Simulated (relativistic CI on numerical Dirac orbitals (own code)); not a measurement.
# Electric-dipole lines of Es82+

These numbers are calculated, not measured: Dirac-Coulomb-Breit CI, orbitals from a KLI potential per configuration, model QED, unscaled Slater integrals (own radial code, finite nucleus).

CI space (outside the closed core [Ne]): 3s²3p⁵, 3s²3p⁴3d, 3s3p⁶, 3s3p⁵3d, 3s3p⁴3d², 3p⁶3d, 3s²3p³3d4p, 3s²3p⁴4s, 3s3p⁴3d4s, 3s²3p⁴4p, 3p⁶4s, 3s²3p⁴4d, 3s²3p³3d4s, 3s²3p²3d²4s, 3s3p³3d²4s, 3s²3p²3d4s², 3s²3p²3d4s4p, 3s²3p²3d4s4d. Double excitations out of closed p, d and f shells are left out; levels of such configurations are missing from the list, as are those of other unlisted configurations, and high levels can miss mixing partners.

```csv
λ vac (Å),Lower,Upper,A (s⁻¹),log gf,S velocity/length
6.4230,3s3p⁵3d ²F°5/2 [35],3s3p⁴3d² ²D3/2 [157],7.86e+13,0.29,0.86
6.4744,3s²3p⁵ ²P°3/2 [1],3s²3p⁴3d ²P1/2 [21],9.94e+13,0.10,0.95
6.5241,3s3p⁵3d ²F°7/2 [31],3s3p⁴3d² ²F7/2 [151],4.84e+13,0.39,0.89
6.5242,3s3p⁵3d ²F°5/2 [35],3s3p⁴3d² ²F5/2 [154],5.34e+13,0.31,0.90
6.5390,3s²3p⁵ ²P°3/2 [1],3s²3p⁴3d ²P3/2 [20],4.20e+13,0.03,0.90
6.5517,3s3p⁵3d ⁴F°9/2 [37],3s3p⁴3d² ⁴G11/2 [180],2.71e+13,0.32,0.97
6.5563,3s²3p⁴3d ²F7/2 [7],3s3p⁵3d ²D°5/2 [48],1.71e+13,-0.18,0.99
6.5599,3s²3p⁵ ²P°3/2 [1],3s²3p⁴3d ²D5/2 [19],4.01e+13,0.19,0.95
6.5661,3s3p⁵3d ⁴F°9/2 [37],3s3p⁴3d² ⁴F9/2 [179],3.66e+13,0.37,0.90
6.6048,3s²3p⁴3d ²D3/2 [2],3s3p⁵3d ²P°1/2 [34],3.74e+13,-0.31,1.02
6.6060,3s²3p⁴3d ²F7/2 [7],3s3p⁵3d ²F°7/2 [46],1.32e+13,-0.16,1.05
6.6142,3s²3p⁴3d ⁴F9/2 [8],3s3p⁵3d ²F°7/2 [46],4.35e+13,0.36,0.99
6.6165,3s²3p⁴3d ⁴D5/2 [3],3s3p⁵3d ²D°3/2 [36],3.69e+13,-0.01,1.01
6.6420,3s²3p⁴3d ²F7/2 [5],3s3p⁵3d ²F°5/2 [35],5.19e+13,0.31,0.99
6.7005,3s²3p⁴3d ²D5/2 [12],3s3p⁵3d ²P°3/2 [51],4.97e+13,0.13,1.02
6.7208,3s²3p⁴3d ²D5/2 [10],3s3p⁵3d ²D°5/2 [48],4.35e+13,0.25,1.07
6.7259,3s²3p⁴3d ²G7/2 [18],3s3p⁵3d ²F°5/2 [131],4.70e+13,0.28,0.99
6.7282,3s²3p⁴3d ²G9/2 [24],3s3p⁵3d ²F°7/2 [138],4.46e+13,0.38,0.99
6.7355,3s²3p⁴3d ²D5/2 [19],3s3p⁵3d ²P°3/2 [133],5.06e+13,0.14,1.01
6.7387,3s²3p⁴3d ²D3/2 [6],3s3p⁵3d ²D°3/2 [36],3.23e+13,-0.06,1.07
6.7571,3s²3p⁴3d ²F7/2 [7],3s3p⁵3d ⁴D°7/2 [40],1.42e+13,-0.11,1.03
6.7583,3s²3p⁴3d ²D3/2 [6],3s3p⁵3d ²F°5/2 [35],1.84e+13,-0.12,1.09
6.7599,3s²3p⁴3d ⁴D7/2 [22],3s3p⁵3d ⁴P°5/2 [134],3.96e+13,0.21,1.01
6.7783,3s²3p⁴3d ²F7/2 [7],3s3p⁵3d ²D°5/2 [38],2.79e+13,0.06,1.02
6.8175,3s²3p⁴3d ⁴D5/2 [3],3s3p⁵3d ⁴D°5/2 [30],2.32e+13,-0.01,1.04
6.8242,3s²3p⁴3d ²F7/2 [5],3s3p⁵3d ²F°7/2 [31],2.80e+13,0.19,1.06
6.8385,3s²3p⁴3d ²D5/2 [12],3s3p⁵3d ²F°7/2 [46],1.52e+13,-0.07,1.10
6.8745,3s²3p⁴3d ⁴F9/2 [8],3s3p⁵3d ⁴F°9/2 [37],2.63e+13,0.27,1.07
17.478,3s²3p⁵ ²P°3/2 [1],3s²3p⁴3d ²D5/2 [12],3.47e+12,-0.02,0.89
17.641,3s²3p⁵ ²P°3/2 [1],3s²3p⁴3d ²P3/2 [11],2.60e+12,-0.31,0.75
```

Terms are leading LS components. Brackets give the number of a level in order of energy, since labels repeat. The list gives strong lines, with weight on those to low levels, among the lowest 200 of 2246 levels, so that lines to higher ones, which can be the strongest, are missing. Levels whose partners in the same complex of configurations lie outside the list can be far off, and so can their lines. Rates are taken at the computed energies, electric ones in the length gauge. A velocity-to-length ratio far from 1 marks an uncertain rate.

At this charge energies of transitions that change n are usually good to better than 1 %, and those within a shell (Δn = 0) to a few per cent.

LS names give the leading component of a level, which can be under half, so a name can repeat, a term be missing and a line seem to break the LS rules.

Timing: the run behind this took 2.1 s of wall time on one thread of Arm Neoverse N1. The host was shared with other jobs, which can slow a run.
